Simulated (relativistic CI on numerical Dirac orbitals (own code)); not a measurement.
# Line list: Electric-dipole lines, Cf⁹²⁺

Computed by Dirac-Coulomb-Breit CI, orbitals from a KLI potential per configuration, QED by a radiative potential, unscaled Slater integrals (own radial code, finite nucleus).

Configurations in the expansion (outside the closed core 1s2): 2s2.2p2, 2s.2p3, 2p4, 2s2.2p.3s, 2s2.2p.3p, 2p3.3s, 2s2.2p.3d, 2p3.3p, 2p3.3d, 2s.2p2.3s, 2s.2p2.3p, 2s.2p2.3d, 2s2.2p.4s, 2s2.2p.4p, 2s2.2p.4d, 2s2.2p.4f, 2s2.3s2, 2s2.3s.3p, 2s2.3s.3d, 2s2.2p.5s, 2s2.3p2, 2s2.2p.5p, 2s2.2p.5d, 2s2.2p.5f, 2s2.2p.5g, 2s2.3p.3d, 2s.2p2.4s, 2s.2p.3s2, 2s2.3d2, 2s.2p2.4p, 2s.2p2.4d, 2s.2p2.4f, 2s.2p.3s.3p, 2s.2p.3s.3d, 2s.2p.3p2, 2s.2p.3p.3d. Levels of other configurations are missing.

```csv
λ vac (Å),Lower,Upper,A (s⁻¹),E lower (Ry),E upper (Ry)
0.5415,2s2.2p2 1D_2 [3],2s2.2p.3d 3F°_3 [74],5.10e+15,404.09,2086.86
0.5421,2s.2p3 3D°_3 [9],2s.2p2.3d 3F_4 [227],5.06e+15,843.50,2524.34
0.5436,2s2.2p2 3P_0 [1],2s2.2p.3d 3D°_1 [31],6.97e+15,0.00,1676.21
0.5439,2s.2p3 3P°_2 [4],2s.2p2.3d 3D_2 [101],5.74e+15,439.54,2114.97
0.5442,2s.2p3 3P°_2 [4],2s.2p2.3d 3D_3 [99],5.47e+15,439.54,2114.17
0.5443,2s.2p3 1P°_1 [5],2s.2p2.3d 3F_2 [114],6.13e+15,449.33,2123.61
0.6989,2s2.2p2 3P_2 [6],2s2.2p.3d 3D°_3 [102],6.45e+15,811.91,2115.77
0.7006,2s2.2p2 3P_1 [2],2s2.2p.3d 3P°_2 [35],2.88e+15,402.99,1703.69
0.7013,2s.2p3 5S°_2 [8],2s.2p2.3d 3F_3 [125],6.30e+15,840.19,2139.52
0.7016,2s.2p3 3D°_3 [9],2s.2p2.3d 3F_4 [129],6.20e+15,843.50,2142.42
0.7016,2s2.2p2 1D_2 [3],2s2.2p.3d 3F°_3 [34],4.92e+15,404.09,1702.98
0.7017,2s.2p3 3D°_3 [9],2s.2p2.3d 3D_3 [128],3.73e+15,843.50,2142.17
0.7025,2s.2p3 3P°_2 [4],2s.2p2.3d 3D_3 [39],4.92e+15,439.54,1736.75
0.7027,2s.2p3 1D°_2 [12],2s.2p2.3d 1F_3 [142],6.74e+15,854.50,2151.35
0.7039,2p4 1D_2 [19],2p3.3d 1F°_3 [379],6.14e+15,1300.43,2594.98
0.7044,2p4 3P_2 [14],2p3.3d 3D°_3 [159],7.92e+15,893.14,2186.86
0.7069,2s.2p3 1P°_1 [5],2s.2p2.3d 3D_2 [40],4.41e+15,449.33,1738.40
1.9974,2s2.2p.3d 3F°_2 [30],2s2.2p.4f 3G_3 [119],1.21e+15,1674.08,2130.31
2.1086,2s.2p2.3d 3D_3 [39],2s.2p2.4f 3F°_4 [155],9.49e+14,1736.75,2168.93
2.1088,2s2.2p.3d 3F°_3 [34],2s2.2p.4f 3G_4 [121],8.93e+14,1702.98,2135.10
```

Terms are leading LS components. Brackets give the number of a level in order of energy, since labels repeat. The list gives strong lines, with weight on those to low levels, without lines whose two gauges differ by over a factor of 2.5, among the lowest 382 of 791 levels, so that lines to higher ones, which can be the strongest, are missing. Levels whose partners in the same complex of configurations lie outside the list can be far off, and so can their lines. Rates are taken at the computed energies, electric ones in the length gauge.

At this charge energies of transitions that change n are usually good to better than 1 %, and those within a shell (Δn = 0) to a few per cent.

LS names give the leading component of a level, which can be under half, so a name can repeat, a term be missing and a line seem to break the LS rules.

Run time: the calculation behind this took 3.4 s of wall time on one thread (processor not recorded).
